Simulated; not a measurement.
Species: Ds I. Configuration: [Rn] 5f14 6d9 7p1 (a chosen configuration; the ground configuration is not known).

All-electron calculation, scalar-relativistic Kohn-Sham, BLYP, spin-polarised, spherical densities, point nucleus; open shells are filled with parallel spins first (spin-orbit coupling, left out, can overturn this in heavy ions). Program: a radial shooting solver on a logarithmic mesh with Libxc functionals.

Energy parts (eV):
| part | energy |
|---|---|
| total | -1219155.19 |
| kinetic | 1614970.42 |
| electron-nucleus | -3252045.56 |
| Hartree | 435950.05 |
| exchange-correlation | -18030.09 |

Orbitals (lengths in bohr, moments of r in powers of bohr):
orbital  occ.  eigenvalue (eV)      <r>   <1/r>
1s up       1        -184249.4  0.01007   182.8
1s down     1        -184249.4  0.01007   182.8
2s up       1        -37180.75  0.04236   42.98
2s down     1        -37180.72  0.04236   42.98
2p up       3        -28086.17  0.04256   30.60
2p down     3        -28086.14  0.04256   30.60
3s up       1        -9903.028   0.1106   15.30
3s down     1        -9903.014   0.1106   15.30
3p up       3        -7475.615   0.1202   11.96
3p down     3        -7475.602   0.1202   11.96
3d up       5        -5986.740   0.1107   10.80
3d down     5        -5986.718   0.1107   10.80
4s up       1        -2793.998   0.2361   6.673
4s down     1        -2793.971   0.2361   6.673
4p up       3        -2010.286   0.2647   5.423
4p down     3        -2010.261   0.2647   5.423
4d up       5        -1443.533   0.2734   4.857
4d down     5        -1443.504   0.2734   4.857
4f up       7        -909.1402   0.2601   4.502
4f down     7        -909.1124   0.2601   4.502
5s up       1        -707.6755   0.4680   3.145
5s down     1        -707.6108   0.4680   3.145
5p up       3        -449.0833   0.5419   2.567
5p down     3        -449.0261   0.5419   2.567
5d up       5        -244.8288   0.6138   2.186
5d down     5        -244.7715   0.6137   2.186
5f up       7         -57.7543   0.7527   1.728
5f down     7         -57.6431   0.7519   1.730
6s up       1        -121.7424   0.9709   1.405
6s down     1        -121.5127   0.9700   1.406
6p up       3         -55.0516    1.230   1.066
6p down     3         -54.6307    1.228   1.068
6d up       5          -7.9636    1.904  0.6829
6d down     4          -7.3743    1.904  0.6838
7p up       1          -2.0830    4.448  0.2819

The highest occupied level is 7p up at -2.083 eV. The density falls to 0.001 e/bohr^3 at r = 4.77 bohr. Summed over all electrons, <r^2> = 92.80 bohr^2, which gives a Langevin (diamagnetic) susceptibility term of -73.5 x 10^-6 cm^3/mol. Spin moment in Bohr magnetons: 2.

Cost: the run behind this took 0.46 s (wall time) on one thread (processor not recorded).
